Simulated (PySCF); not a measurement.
Pu⁵³⁺: ionisation energy

Pu⁵³⁺ [Kr] 4d5 (6S) → Pu⁵⁴⁺ [Kr] 4d4 (5D), as a difference of total energies. All numbers are calculated (PySCF 2.14, scalar relativity by spin-free X2C-1e, in an even-tempered Gaussian basis (18 s from 7.2 bohr⁻², ratio 2.5; 14 p from 9.3 bohr⁻², ratio 2.5; 8 d from 9.3 bohr⁻², ratio 2.5; 4 f from 42 bohr⁻², ratio 2.7; 3 g from 62 bohr⁻², ratio 2.7)). The calculations carry no spin-orbit coupling.

```json
{"method": "UHF", "ionisation energy (eV)": "3185.8"}
{"method": "B97-3", "ionisation energy (eV)": "3185.8"}
{"method": "revPBE", "ionisation energy (eV)": "3185.1"}
```

Spin-orbit coupling is strong in these open shells (close to jj coupling). The scalar numbers leave it out and a first-order estimate fails, so it can dominate the gap to the real levels.

Breit and QED terms and the two-electron picture change are absent.

For comparison: 3146 ± 5 eV (theoretical estimate listed by NIST; NIST Atomic Spectra Database, ionization energies).
